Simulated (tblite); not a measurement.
Computed values, GFN2-xTB/tblite, gas phase, harmonic and unscaled. Against measured fundamentals such values can be off by several per cent, at times by over 20. Modes of hydrogen on phosphorus and silicon can be 10 to 20 % off. One conformer each. Thermal functions are those of the rigid rotor and harmonic oscillator, without mixing of conformers.

Question: Order these by their ideal-gas entropy at 200 K and 1 bar, highest first (J/(mol K)).
A. `CC(=O)c1cpcpc1C`
B. `C#C[C@@H]1COC[C@@H](F)[SiH2]1`
C. `c1n[nH]cc1C1CC1`
D. `C=C[C@@H]1C([C@@H]1O[SiH2]F)=C`
E. `CCC1=CC([SiH3])=C[P@H+]1C`
F. `C1(C=C(C=O)C(C=C1F)=O)=O`

Answer: E (391.5), A (383.7), D (374.7), F (357.5), B (350.2), C (307.5).

```
                        SMILES  atoms  mass (u)  symmetry number  modes under 300 cm⁻¹  ZPE (kJ/mol)  S translation (J/(mol K))  S rotation  S vibration      S     Cp
     CCC1=CC([SiH3])=C[P@H+]1C     23    157.06                1                    10         469.9                      163.6       122.3        105.6  391.5  149.1
               CC(=O)c1cpcpc1C     18    170.01                1                     8         338.7                      164.6       122.6         96.5  383.7  132.4
C=C[C@@H]1C(=C)[C@@H]1O[SiH2]F     18    144.04                1                     8         341.7                      162.5       120.2         91.9  374.7  124.4
        O=CC1=CC(=O)C(F)=CC1=O     14    154.01                1                     6         215.9                      163.4       121.3         72.7  357.5  115.3
 C#C[C@@H]1COC[C@@H](F)[SiH2]1     18    144.04                1                     6         343.4                      162.5       118.5         69.2  350.2  120.2
               c1n[nH]cc1C1CC1     16    108.07                1                     3         343.5                      159.0       111.4         37.1  307.5   79.6
```

Entropies and Cp are for 200 K and 1 bar.

Timing: 3 of the runs behind this (GFN2-xTB harmonic vibrations; inputs of 14 to 18 atoms) took 0.63 to 2 s of wall time each, on 1 to 2 threads of Arm Neoverse N1 or Intel Xeon at 2.5 GHz. The hosts were shared, so the times are rough.
